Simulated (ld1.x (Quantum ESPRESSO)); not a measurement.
**Transferability test, TM potential for nobelium**

* Element: nobelium
* Generator: ld1.x (Quantum ESPRESSO) 7.5
* Type: norm-conserving Troullier–Martins (Kleinman–Bylander form)
* Functional: LDA (PZ)
* Relativity: scalar-relativistic
* Frozen core: [Xe] 4f14 5d10 5f13
* Valence charge: 11
* Reference configuration: 6s2 6p6 6d1 7s2 7p0
* Partial waves: 6p (bound): rc 2.15 bohr; 6d (bound): rc 4.32 bohr; 6s (bound): rc 1.30 bohr
* Local potential: the s channel
* Core correction: a·sin(br)/r model core inside 1.05 bohr

Occupied shells without a wave of their own: 7s. They enter only through the test configuration that unscreens the potential, and ld1.x also counts them in the model core charge.

Energies are relative to the spin-unpolarised reference configuration 6s2 6p6 6d1 7s2 7p0; without spin polarisation the order of configurations can differ from experiment.

ld1.x takes every shell without a wave as core, so the model core holds the 7s electrons as well and exchange and correlation see them twice. This cancels in the reference configuration, but the file is broken for other ones, and its errors say nothing about a proper core correction.

```json
{"valence configuration": "6s2 6p6 6d1 7s1 7p0", "charge": "+1", "ΔE all-electron (eV)": "8.113", "error AE − PS (meV)": "-216"}
{"valence configuration": "6s2 6p6 6d1 7s0 7p0", "charge": "+2", "ΔE all-electron (eV)": "22.436", "error AE − PS (meV)": "-808"}
{"valence configuration": "6s2 6p6 6d0 7s0 7p0", "charge": "+3", "ΔE all-electron (eV)": "41.733", "error AE − PS (meV)": "-1388"}
{"valence configuration": "6s2 6p5 6d1 7s2 7p0", "charge": "+1", "ΔE all-electron (eV)": "34.444", "error AE − PS (meV)": "-485"}
{"valence configuration": "6s2 6p6 6d2 7s1 7p0", "charge": "0", "ΔE all-electron (eV)": "3.718", "error AE − PS (meV)": "-80"}
{"valence configuration": "6s2 6p6 6d0 7s2 7p1", "charge": "0", "ΔE all-electron (eV)": "0.847", "error AE − PS (meV)": "+42"}
{"valence configuration": "6s2 6p6 6d1 7s1.5 7p0", "charge": "+0.5", "ΔE all-electron (eV)": "3.323", "error AE − PS (meV)": "-72"}
```

Levels in the configuration 6s2 6p6 6d2 7s1 7p0:

| level | all-electron (eV) | pseudo (eV) |
| --- | --- | --- |
| 6s | -68.481 | -68.576 |
| 6p | -29.026 | -29.091 |
| 6d | -1.467 | -1.492 |
| 7s | -5.218 | -5.315 |

Run time: the calculation behind this took 3 s (wall time) on one thread (processor not recorded).
